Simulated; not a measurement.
All-electron atom: Sm XII in [Kr] 4d10 4f3 5s2. Method: non-relativistic Kohn-Sham, exchange-only B88, spin-polarised, spherical densities, point nucleus; open shells are filled with parallel spins first (spin-orbit coupling, left out, can overturn this in heavy ions); relativity is left out, which matters for an element this heavy; computed with a radial shooting solver on a logarithmic mesh with Libxc functionals.

Normalised radial functions P(r) = r R(r), r in bohr:

| r | 5s down | 4f up |
|---|---|---|
| 0.002081 | 0.0643 | 0.0000 |
| 0.003104 | 0.0897 | 0.0000 |
| 0.004668 | 0.1216 | 0.0000 |
| 0.006963 | 0.1546 | 0.0000 |
| 0.01047 | 0.1788 | 0.0000 |
| 0.01575 | 0.1707 | 0.0001 |
| 0.02349 | 0.1003 | 0.0006 |
| 0.03533 | -0.0542 | 0.0028 |
| 0.0527 | -0.2373 | 0.0110 |
| 0.07925 | -0.2814 | 0.0396 |
| 0.1182 | -0.0049 | 0.1221 |
| 0.1778 | 0.3951 | 0.3215 |
| 0.2652 | 0.2341 | 0.6647 |
| 0.3989 | -0.4892 | 1.0547 |
| 0.595 | -0.4271 | 1.1963 |
| 0.8948 | 0.6753 | 0.9221 |
| 1.335 | 1.0537 | 0.4428 |
| 2.007 | 0.4064 | 0.0990 |
| 2.995 | 0.0389 | 0.0072 |

5s down: eigenvalue -192.38 eV, 4 radial nodes at r = 0.0313, 0.119, 0.305, 0.708 bohr, <r> = 1.27 bohr, 90 % of the charge inside 1.77 bohr. 4f up: eigenvalue -188.74 eV, 0 radial nodes, <r> = 0.722 bohr, 90 % of the charge inside 1.15 bohr.

Time and hardware: the run behind this took 0.22 s of wall time on one thread (processor not recorded).
